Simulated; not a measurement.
## Nudged elastic band run: CH$_{8}$AlBOSi

The input (input.yaml):

```yaml
crystal:
  periodic: [false, false, false]
  atoms:
    - { symbol: C, position_ang: [-2.16785, -0.089267, -0.34149] }
    - { symbol: O, position_ang: [-0.943996, 0.738397, -0.347198] }
    - { symbol: B, position_ang: [0.242141, 0.1632, 0.007063] }
    - { symbol: Al, position_ang: [0.561935, -1.761967, 0.581371] }
    - { symbol: Si, position_ang: [1.757503, 1.449811, -0.094457] }
    - { symbol: H, position_ang: [-2.581968, -0.119451, -1.368838] }
    - { symbol: H, position_ang: [-2.913081, 0.384419, 0.327584] }
    - { symbol: H, position_ang: [-1.974917, -1.127312, 0.00431] }
    - { symbol: H, position_ang: [1.000099, -2.819095, -0.402527] }
    - { symbol: H, position_ang: [0.445414, -2.183698, 2.025752] }
    - { symbol: H, position_ang: [2.658871, 1.278596, 1.026772] }
    - { symbol: H, position_ang: [1.380603, 2.847849, -0.124343] }
    - { symbol: H, position_ang: [2.555647, 1.203719, -1.279401] }
basis:
  gaussian: { orbitals: STO-3G }
hamiltonian:
  xc: r2scan
  dispersion: d4
neb:
  order_check: false
  images: 5
  f_tol: 0.05
  max_iterations: 39
  final_atoms:
    - { symbol: C, position_ang: [-1.41401704, -0.13950442, -0.73558014] }
    - { symbol: O, position_ang: [-1.43481255, 0.31489734, 0.734067] }
    - { symbol: B, position_ang: [-0.04059502, -0.23721881, 0.03952317] }
    - { symbol: Al, position_ang: [0.59894582, -1.99787436, 0.78695705] }
    - { symbol: Si, position_ang: [1.20677302, 1.2571106, -0.27742667] }
    - { symbol: H, position_ang: [-1.70388744, 0.6957343, -1.39881038] }
    - { symbol: H, position_ang: [-1.40915169, 1.33904194, 0.65911919] }
    - { symbol: H, position_ang: [-2.11884156, -0.98375292, -0.83688226] }
    - { symbol: H, position_ang: [1.55947088, -2.86568847, 0.01272365] }
    - { symbol: H, position_ang: [0.18007059, -2.51529864, 2.14195729] }
    - { symbol: H, position_ang: [2.26114085, 1.38804128, 0.70669982] }
    - { symbol: H, position_ang: [0.47963641, 2.51831807, -0.2476168] }
    - { symbol: H, position_ang: [1.85566873, 1.19139508, -1.57013292] }
  initial_path:
    images:
      - { positions_ang: [[-2.16785, -0.089267, -0.34149], [-0.943996, 0.738397, -0.347198], [0.242141, 0.1632, 0.007063], [0.561935, -1.761967, 0.581371], [1.757503, 1.449811, -0.094457], [-2.581968, -0.119451, -1.368838], [-2.913081, 0.384419, 0.327584], [-1.974917, -1.127312, 0.00431], [1.000099, -2.819095, -0.402527], [0.445414, -2.183698, 2.025752], [2.658871, 1.278596, 1.026772], [1.380603, 2.847849, -0.124343], [2.555647, 1.203719, -1.279401]] }
      - { positions_ang: [[-2.11047289, -0.0068248, -0.38009195], [-1.04552773, 0.63058834, -0.00986669], [0.19477712, 0.10492184, 0.12166353], [0.6467466, -1.8171595, 0.65560383], [1.64743015, 1.38364044, -0.1783507], [-2.28651643, 0.19507064, -1.36016613], [-2.77019314, 0.48835999, 0.41307854], [-2.00157571, -1.03854727, -0.24586863], [1.41728221, -2.66623541, -0.08175847], [0.19776406, -2.45018374, 1.82971025], [2.61681312, 1.31305762, 0.89638757], [1.18500352, 2.75715967, -0.24410241], [2.32887013, 1.07135316, -1.40164072]] }
      - { positions_ang: [[-2.05309579, 0.07561741, -0.41869389], [-1.14705947, 0.52277968, 0.32746461], [0.14741324, 0.04664368, 0.23626406], [0.7315582, -1.87235199, 0.72983665], [1.5373573, 1.31746989, -0.2622444], [-1.99106487, 0.50959229, -1.35149427], [-2.62730528, 0.59230098, 0.49857307], [-2.02823442, -0.94978255, -0.49604726], [1.83446543, -2.51337581, 0.23901006], [-0.04988588, -2.71666948, 1.6336685], [2.57475523, 1.34751924, 0.76600314], [0.98940405, 2.66647033, -0.36386181], [2.10209326, 0.93898733, -1.52388045]] }
      - { positions_ang: [[-1.99571868, 0.15805961, -0.45729584], [-1.2485912, 0.41497101, 0.66479592], [0.10004936, -0.01163447, 0.35086459], [0.8163698, -1.92754449, 0.80406948], [1.42728444, 1.25129933, -0.3461381], [-1.6956133, 0.82411393, -1.3428224], [-2.48441742, 0.69624198, 0.58406761], [-2.05489313, -0.86101782, -0.74622589], [2.25164864, -2.36051622, 0.55977859], [-0.29753582, -2.98315522, 1.43762674], [2.53269735, 1.38198087, 0.6356187], [0.79380457, 2.575781, -0.48362122], [1.87531639, 0.80662149, -1.64612017]] }
      - { positions_ang: [[-1.80181813, 0.0588716, -0.55005727], [-1.31066499, 0.38161312, 0.68788628], [0.0531679, -0.08682925, 0.24708411], [0.74389514, -1.95098778, 0.79836534], [1.35378064, 1.25323642, -0.32323429], [-1.69837135, 0.78132072, -1.36148506], [-2.12599551, 0.91050863, 0.6090848], [-2.07620927, -0.90192952, -0.77644468], [2.02092272, -2.52890697, 0.37742694], [-0.13833368, -2.82720302, 1.67240359], [2.44217852, 1.384001, 0.65931241], [0.68908185, 2.55662669, -0.40495308], [1.86876717, 0.93487936, -1.62079109]] }
      - { positions_ang: [[-1.60791759, -0.04031641, -0.6428187], [-1.37273877, 0.34825523, 0.71097664], [0.00628644, -0.16202403, 0.14330364], [0.67142048, -1.97443107, 0.79266119], [1.28027683, 1.25517351, -0.30033048], [-1.7011294, 0.73852751, -1.38014772], [-1.7675736, 1.12477529, 0.634102], [-2.09752542, -0.94284122, -0.80666347], [1.7901968, -2.69729772, 0.19507529], [0.02086845, -2.67125083, 1.90718044], [2.35165968, 1.38602114, 0.68300612], [0.58435913, 2.53747238, -0.32628494], [1.86221795, 1.06313722, -1.59546201]] }
      - { positions_ang: [[-1.41401704, -0.13950442, -0.73558014], [-1.43481255, 0.31489734, 0.734067], [-0.04059502, -0.23721881, 0.03952317], [0.59894582, -1.99787436, 0.78695705], [1.20677302, 1.2571106, -0.27742667], [-1.70388744, 0.6957343, -1.39881038], [-1.40915169, 1.33904194, 0.65911919], [-2.11884156, -0.98375292, -0.83688226], [1.55947088, -2.86568847, 0.01272365], [0.18007059, -2.51529864, 2.14195729], [2.26114085, 1.38804128, 0.70669982], [0.47963641, 2.51831807, -0.2476168], [1.85566873, 1.19139508, -1.57013292]] }
```

Run as:

```bash
$ dft run input.yaml --threads 1 --pin off --max-ram 2048MiB --backend cpu --events-out ev --progress --plain --runs-dir out
```

Output, in part (warnings, iteration lines):

```
NEB end point (image 0): max|allowed force component| = 1.501e-2 eV/Å (the criterion of neb.relax_end_points is 1.000e-2)
NEB end point (image 6): max|allowed force component| = 4.307e-3 eV/Å (the criterion of neb.relax_end_points is 1.000e-2)
NEB iter   1: max|band force component| = 1.632e1 eV/Å  barrier→ = 6.4041 eV  barrier← = 4.9601 eV  Δτ_max = 0.2000 Å  (151 SCF iters)
NEB iter   2: max|band force component| = 5.059e0 eV/Å  barrier→ = 4.6170 eV  barrier← = 3.1730 eV  Δτ_max = 0.2000 Å  (149 SCF iters)
NEB iter   3: max|band force component| = 3.704e0 eV/Å  barrier→ = 3.1462 eV  barrier← = 1.7023 eV  Δτ_max = 0.1980 Å  (135 SCF iters)
NEB iter   4: max|band force component| = 3.754e0 eV/Å  barrier→ = 2.8543 eV  barrier← = 1.4104 eV  Δτ_max = 0.0995 Å  (131 SCF iters)
NEB iter   5: max|band force component| = 7.452e-1 eV/Å  barrier→ = 2.6341 eV  barrier← = 1.1902 eV  Δτ_max = 0.1994 Å  (126 SCF iters)
NEB iter   6: max|band force component| = 1.270e0 eV/Å  barrier→ = 2.6967 eV  barrier← = 1.2528 eV  Δτ_max = 0.1002 Å  (130 SCF iters)
NEB iter   7: max|band force component| = 1.366e0 eV/Å  barrier→ = 2.6451 eV  barrier← = 1.2012 eV  Δτ_max = 0.0503 Å  (124 SCF iters)
NEB iter   8: max|band force component| = 6.374e-1 eV/Å  barrier→ = 2.6441 eV  barrier← = 1.2001 eV  Δτ_max = 0.1005 Å  (128 SCF iters)
NEB iter   9: max|band force component| = 5.071e-1 eV/Å  barrier→ = 2.6581 eV  barrier← = 1.2142 eV  Δτ_max = 0.2000 Å  (128 SCF iters)
NEB iter  10: max|band force component| = 5.105e-1 eV/Å  barrier→ = 2.7061 eV  barrier← = 1.2622 eV  Δτ_max = 0.1979 Å  (130 SCF iters)
NEB iter  11: max|band force component| = 6.095e-1 eV/Å  barrier→ = 2.7619 eV  barrier← = 1.3180 eV  Δτ_max = 0.1980 Å  (123 SCF iters)
NEB iter  12: max|band force component| = 5.089e-1 eV/Å  barrier→ = 2.7950 eV  barrier← = 1.3511 eV  Δτ_max = 0.1990 Å  (124 SCF iters)
NEB iter  13: max|band force component| = 5.234e-1 eV/Å  barrier→ = 2.8468 eV  barrier← = 1.4028 eV  Δτ_max = 0.1000 Å  (124 SCF iters)
NEB iter  14: max|band force component| = 3.945e-1 eV/Å  barrier→ = 2.7535 eV  barrier← = 1.3095 eV  CI = image 4  Δτ_max = 0.1005 Å  (129 SCF iters)
NEB iter  15: max|band force component| = 1.288e0 eV/Å  barrier→ = 2.6180 eV  barrier← = 1.1740 eV  CI = image 4  Δτ_max = 0.0502 Å  (127 SCF iters)
NEB iter  16: max|band force component| = 1.542e0 eV/Å  barrier→ = 2.5618 eV  barrier← = 1.1179 eV  CI = image 4  Δτ_max = 0.1002 Å  (131 SCF iters)
NEB iter  17: max|band force component| = 1.774e0 eV/Å  barrier→ = 2.4535 eV  barrier← = 1.0096 eV  CI = image 4  Δτ_max = 0.2000 Å  (128 SCF iters)
NEB iter  18: max|band force component| = 2.103e0 eV/Å  barrier→ = 2.3048 eV  barrier← = 0.8609 eV  CI = image 4  Δτ_max = 0.2000 Å  (125 SCF iters)
NEB iter  19: max|band force component| = 3.166e0 eV/Å  barrier→ = 2.4380 eV  barrier← = 0.9940 eV  CI = image 4  Δτ_max = 0.1990 Å  (124 SCF iters)
NEB iter  20: max|band force component| = 4.861e0 eV/Å  barrier→ = 3.2284 eV  barrier← = 1.7845 eV  CI = image 4  Δτ_max = 0.1989 Å  (123 SCF iters)
NEB iter  21: max|band force component| = 5.304e0 eV/Å  barrier→ = 4.4225 eV  barrier← = 2.9786 eV  CI = image 4  Δτ_max = 0.2000 Å  (122 SCF iters)
NEB iter  22: max|band force component| = 7.107e0 eV/Å  barrier→ = 5.4812 eV  barrier← = 4.0372 eV  CI = image 4  Δτ_max = 0.1995 Å  (120 SCF iters)
NEB iter  23: max|band force component| = 8.533e0 eV/Å  barrier→ = 6.6531 eV  barrier← = 5.2092 eV  CI = image 4  Δτ_max = 0.1999 Å  (123 SCF iters)
NEB iter  24: max|band force component| = 8.866e0 eV/Å  barrier→ = 7.3650 eV  barrier← = 5.9211 eV  CI = image 4  Δτ_max = 0.2000 Å  (133 SCF iters)
NEB iter  25: max|band force component| = 7.431e0 eV/Å  barrier→ = 6.6429 eV  barrier← = 5.1989 eV  CI = image 4  Δτ_max = 0.2000 Å  (124 SCF iters)
NEB iter  26: max|band force component| = 5.628e0 eV/Å  barrier→ = 5.8291 eV  barrier← = 4.3852 eV  CI = image 4  Δτ_max = 0.1999 Å  (124 SCF iters)
NEB iter  27: max|band force component| = 4.213e0 eV/Å  barrier→ = 5.2135 eV  barrier← = 3.7696 eV  CI = image 4  Δτ_max = 0.1996 Å  (125 SCF iters)
NEB iter  28: max|band force component| = 3.531e0 eV/Å  barrier→ = 4.8955 eV  barrier← = 3.4516 eV  CI = image 4  Δτ_max = 0.1997 Å  (123 SCF iters)
NEB iter  29: max|band force component| = 2.777e0 eV/Å  barrier→ = 4.6473 eV  barrier← = 3.2033 eV  CI = image 4  Δτ_max = 0.1982 Å  (124 SCF iters)
NEB iter  30: max|band force component| = 2.468e0 eV/Å  barrier→ = 4.4755 eV  barrier← = 3.0316 eV  CI = image 4  Δτ_max = 0.1983 Å  (125 SCF iters)
NEB iter  31: max|band force component| = 1.696e0 eV/Å  barrier→ = 4.2899 eV  barrier← = 2.8460 eV  CI = image 4  Δτ_max = 0.1984 Å  (125 SCF iters)
NEB iter  32: max|band force component| = 7.673e-1 eV/Å  barrier→ = 4.0705 eV  barrier← = 2.6265 eV  CI = image 4  Δτ_max = 0.2000 Å  (125 SCF iters)
NEB iter  33: max|band force component| = 3.507e-1 eV/Å  barrier→ = 4.0234 eV  barrier← = 2.5795 eV  CI = image 4  Δτ_max = 0.2000 Å  (126 SCF iters)
NEB iter  34: max|band force component| = 2.443e-1 eV/Å  barrier→ = 4.0122 eV  barrier← = 2.5682 eV  CI = image 4  Δτ_max = 0.1628 Å  (121 SCF iters)
NEB iter  35: max|band force component| = 2.566e-1 eV/Å  barrier→ = 4.0072 eV  barrier← = 2.5633 eV  CI = image 4  Δτ_max = 0.0535 Å  (130 SCF iters)
NEB iter  36: max|band force component| = 1.516e-1 eV/Å  barrier→ = 4.0078 eV  barrier← = 2.5638 eV  CI = image 4  Δτ_max = 0.0810 Å  (125 SCF iters)
NEB iter  37: max|band force component| = 1.424e-1 eV/Å  barrier→ = 4.0046 eV  barrier← = 2.5607 eV  CI = image 4  Δτ_max = 0.0809 Å  (128 SCF iters)
NEB iter  38: max|band force component| = 1.328e-1 eV/Å  barrier→ = 4.0010 eV  barrier← = 2.5571 eV  CI = image 4  Δτ_max = 0.0810 Å  (128 SCF iters)
NEB iter  39: max|band force component| = 1.494e-1 eV/Å  barrier→ = 3.9964 eV  barrier← = 2.5525 eV  CI = image 4  Δτ_max = 0.0405 Å  (126 SCF iters)
Error: NEB band did not converge after 39 iterations: max|band force component| = 1.49e-1 eV/Å (threshold 5.0e-2); raise `neb.max_iterations` in a new run, which can start from the last band evaluated (`neb.initial_path`, with `crystal.atoms` and `neb.final_atoms` set to its first and last images), …
```

It did not converge within its limit. The band didn't meet its force threshold, so its energies are provisional: the largest band force was still 0.15 eV/Å, and over the last iterations the top stayed at 4.00 eV. Neighbouring images lie up to 4.8 Å apart, so the band is torn or far too coarse. The orbitals stay closed-shell, which can raise the energy where a bond breaks towards radicals; this wasn't checked here. Limits of this set-up: minimal basis.

Final band (atoms are numbered from 1 in the order of the input):

```csv
image,path coordinate (Å),energy (eV),C1–H7 (Å),C1–B3 (Å),O2–H7 (Å)
0,0.00,0.00,1.11,2.45,2.11
1,4.79,0.01,1.11,2.45,2.16
2,9.57,0.09,1.11,2.45,2.16
3,14.34,0.01,1.11,2.49,2.10
4,19.12,4.00,1.28,1.65,1.29
5,20.75,1.50,2.03,1.58,1.03
6,22.37,1.44,2.03,1.58,1.03
```

The run took 15 min on 1 thread of Arm Neoverse V1 (shared host), peak memory 0.13 GiB.
